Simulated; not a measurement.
Cu(CNMe)(NH2) (C2H5CuN2). The state is a singlet with charge 0. Geometry r2SCAN-D4/def2-SVP, basis def2-TZVP.

Cartesian coordinates in Å:
```
Cu 0.436 0.041 1.631
C -0.067 -0.064 -0.072
N -0.380 -0.107 -1.208
C -0.769 -0.173 -2.556
H -1.010 0.833 -2.935
H -1.657 -0.816 -2.671
H 0.048 -0.590 -3.166
N 0.924 0.118 3.360
H 1.871 -0.115 3.652
H 0.605 0.874 3.965
```

```tsv
run	HOMO (eV)	LUMO (eV)
A	-7.75	2.42
B	-6.00	0.21
C	-4.98	-0.78
D	-5.14	-0.68
E	-7.69	1.47
F	-7.23	1.28
```

LC-ωPBE has ω = 0.4 bohr⁻¹.

Question: The runs used BHLYP, HF, LC-ωPBE, PBE0, r2SCAN0, ωB97M-V. Estimate which is which.

Answer: A HF (100 % exact exchange); B BHLYP (50 % exact exchange); C PBE0 (25 % exact exchange); D r2SCAN0 (25 % exact exchange); E LC-ωPBE (range-separated); F ωB97M-V (range-separated). Exact exchange lowers occupied and raises empty levels; among semilocal functionals meta-GGAs tend to open the gap a little, and such runs are hard to tell apart. The gap grows from 4.20 eV (PBE0) to 10.18 eV (HF).

Cost: 6 timed runs behind this (inputs of 10 atoms) took 2.5 to 10 s of wall time each (median 4.6 s), on 4 threads of AMD EPYC 7R43. Among them: LC-wPBE/def2-TZVP single point, 2.9 s; wB97M-V/def2-TZVP single point, 10 s. This isn't a like-for-like benchmark. The hosts were shared, so the times are rough. The program was a development build.
